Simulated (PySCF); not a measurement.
(Me2Al-mu-OMe)2, C₆H₁₈Al₂O₂.
Structure used (PBE0-D3(BJ)/def2-SVP), in Å, numbered top down from 1:
```
atom  x, y, z in Å
Al1   -0.4155   -0.7000   -1.1789
C2    -1.6261    0.3026   -2.3504
C3     0.1833   -2.5172   -1.6023
O4    -0.9096   -0.5112    0.6149
C5    -2.0806   -0.9209    1.2733
Al6    0.4306    0.6576    1.1918
C7    -0.2787    2.4681    1.4454
C8     1.6441   -0.1792    2.4837
O9     0.9932    0.3659   -0.5667
C10    2.1239    0.8530   -1.2420
H11   -2.5837   -0.2236   -2.5069
H12   -1.1942    0.4598   -3.3540
H13   -1.8633    1.2979   -1.9385
H14   -0.6651   -3.2155   -1.7067
H15    0.8488   -2.9241   -0.8229
H16    0.7335   -2.5586   -2.5583
H17   -2.9005   -0.2002    1.1146
H18   -1.8997   -1.0122    2.3562
H19   -2.4048   -1.9067    0.9030
H20   -0.8686    2.5537    2.3745
H21    0.5237    3.2222    1.5194
H22   -0.9357    2.7713    0.6130
H23    1.9274   -1.2009    2.1808
H24    1.1922   -0.2494    3.4883
H25    2.5774    0.3971    2.6073
H26    1.9428    1.8657   -1.6395
H27    2.9906    0.8921   -0.5625
H28    2.3848    0.1896   -2.0819
```

Computed, not measured: PySCF 2.14.0, PBE0-D3(BJ)/def2-SVP geometry optimisation, gas phase.

(1) Which atoms are bound to Al1, and at what distances?

(2) List the angles at Al1.

(3) Describe the arrangement about Al1 in numbers.

(4) What are the other bond lengths?

(5) Give some angles away from the centre.

(6) What are the rotational constants (commonest isotopes, rigid rotor)?

## Answers

(1) 4 atoms: O9 1.870 Å, O4 1.870 Å, C3 1.960 Å, C2 1.961 Å. The nearest atom not counted as bound is H13, at 2.58 Å (others tie with it).

(2) 
| angle | degrees | distance of the outer atoms (Å) |
| --- | --- | --- |
| C2–Al1–C3 | 122.3 | 3.43 |
| C3–Al1–O4 | 112.4 | 3.18 |
| C2–Al1–O9 | 111.7 | 3.17 |
| C3–Al1–O9 | 111.7 | 3.17 |
| C2–Al1–O4 | 111.0 | 3.16 |
| O4–Al1–O9 | 80.1 | 2.41 |

(3) Angles from 80.1° to 122.3°; τ4 = (360° − α − β)/141° = 0.89 with α and β the two widest (0 for a square, 1 for a tetrahedron).

(4) O4–C5, O9–C10 1.404 Å. (A selection.)

(5) Al1–O4–C5 129.8°, Al1–O4–Al6 99.8°.

(6) A = 1081, B = 757.3, C = 682.2 MHz: an asymmetric top.

Charge 0, singlet. PBE0-D3(BJ)/def2-SVP frequencies: not computed here.

One conformer stands for the species.

Time and hardware: the PBE0-D3(BJ)/def2-SVP geometry optimisation behind this (28 atoms in its input) took 5.2 min (wall time) on 2 threads of Intel Xeon 6975P-C, with a peak memory of 1.7 GiB. The host was shared with other jobs, which can slow a run.
